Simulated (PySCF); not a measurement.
Here is a job for PySCF. The molecule is disilane with one Si–H bond (atoms 2 and 8) stretched to twice its length. The run is spin-restricted, and no broken-symmetry solution, which could lie lower at such a stretch, was tried.
```python
from pyscf import gto, scf, dft

mol = gto.M(
    atom='''
Si    0.01521338   -0.00610543    1.15250795
Si   -0.01521338    0.00610543   -1.15250795
H     0.04345603    1.34492936    1.72063452
H    -1.16031370   -0.66812016    1.72586040
H     1.18472289   -0.70404486    1.69471504
H    -0.01416071   -1.34506118   -1.72102192
H    -1.19948647    0.67873842   -1.69465422
H     2.30677732    1.38101139   -2.29855969
''',
    basis='cc-pvdz',
    verbose=4,
)

mf = dft.RKS(mol)
mf.xc = 'pbe0'
mf.kernel()
```

### Question
What does this run give for the number of basis functions, dipole moment, Mulliken (on the basis functions themselves) charges in atom order, HOMO-LUMO gap, total energy?

### Answer

```yaml
number_of_basis_functions: 66
dipole_moment: 2.15 D
Mulliken (on the basis functions themselves) charges in atom order: Si1 0.11, Si2 0.08, H3 -0.02, H4 -0.02, H5 -0.02, H6 0.00, H7 0.00, H8 -0.13
HOMO-LUMO gap: 3.45 eV
total_energy: -582.171498 Ha
```
